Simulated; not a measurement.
Results of a calculation; reference values are marked as such.
Fractional charge and spin in the 6p shell of mendelevium: the spin-up occupation runs from 2 to 3 and the spin-down occupation from 2 to 3; the fullest corner is Md3+, [Hg] 5f(up 6, down 6) 6p(up 3, down 3). Level of theory: scalar-relativistic Kohn-Sham, r2SCAN, spin-polarised, spherical densities, finite nucleus; meta-GGA in the generalised Kohn-Sham scheme; Fermi nuclear charge, rms radius of each element as measured or else 0.836 A^(1/3) + 0.57 fm (a radial shooting solver on a logarithmic mesh with Libxc functionals). Energy (eV) above the fullest corner. The planes named below are the two flat planes that join the four corners, with an edge along up + down = one added electron.

\begin{tabular}{lrrrrr}
down \ up & 2 & 2.25 & 2.5 & 2.75 & 3 \\ \hline
2 & 136.477 & 116.354 & 97.073 & 78.631 & 61.024 \\
2.25 & 116.354 & 97.159 & 78.797 & 61.265 & 44.560 \\
2.5 & 97.073 & 78.797 & 61.345 & 44.716 & 28.904 \\
2.75 & 78.631 & 61.265 & 44.716 & 28.979 & 14.052 \\
3 & 61.024 & 44.560 & 28.904 & 14.052 & 0.000 \\
\end{tabular}

Corners above the fullest one (they belong to Md4+ and the next ion): (up 3, down 2) 61.024 eV, (up 2, down 3) 61.024 eV, (up 2, down 2) 136.48 eV. With half an added electron in each spin the energy lies 0.322 eV from the planes, and with half an added electron in spin up alone -1.677 eV. The planes are only a guide here: the flat-plane condition holds for ground states with one frontier orbital, while this shell lies below other occupied shells, so the corners above the fullest one are inner-hole states and not the ground states of those ions.

Run times: 15 timed runs behind this took 0.29 to 2.8 s of wall time each (median 0.3 s), on one thread (processor not recorded).
